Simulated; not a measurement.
# Worked example: CBrF3 + CH3FO → CHF3O + CH2BrF

Species: CBrF3 (bromofluoroform) `FC(F)(F)Br`, singlet; CH3FO `OCF`, singlet; CHF3O `OC(F)(F)F`, singlet; CH2BrF (bromofluoromethane) `FCBr`, singlet. The partners trade Br for OH; both sit on C, so the bond types are kept.

Shapes, held fixed at every level: PBE0-D4/def2-TZVP. Flexible molecules stand in one conformer, not always the lowest. Programs: an electronic-structure code. The zero-point and thermal change to 298 K, harmonic and unscaled (PBE0-D4/def2-TZVP), is -0.7 kJ/mol.

At CCSD(T)/def2-TZVPP; 1 Eh = 2625.50 kJ/mol:

| species | energy (Eh) |
| --- | --- |
| CBrF3 | -2909.963939 |
| CH3FO | -214.704475 |
| CHF3O | -413.014499 |
| CH2BrF | -2711.672087 |

**Question.** Work out ΔH(298 K) of the reaction at this level.

**Answer.** 
1. Products less reactants: (-413.014499) + (-2711.672087) − [(-2909.963939) + (-214.704475)] = -0.018172 Eh = -47.7 kJ/mol.
2. With the thermal change: -47.7 + (-0.7) = -48.4 kJ/mol.

Other levels give -69.3 (HF/def2-SVP) to -41.9 kJ/mol (B3LYP-D4/def2-TZVPP). No measured value is set beside it here. Relativity is left out for Br. Outer-core shells of Br are correlated in most correlated rows, in sets that cover them unevenly.

Timing: 20 timed runs behind this (inputs of 5 to 6 atoms) took 0.6 to 60 s of wall time each (median 2.1 s), on 2 to 4 threads of Arm Neoverse V2 (where recorded). Some hosts were shared, and the program was a development build.
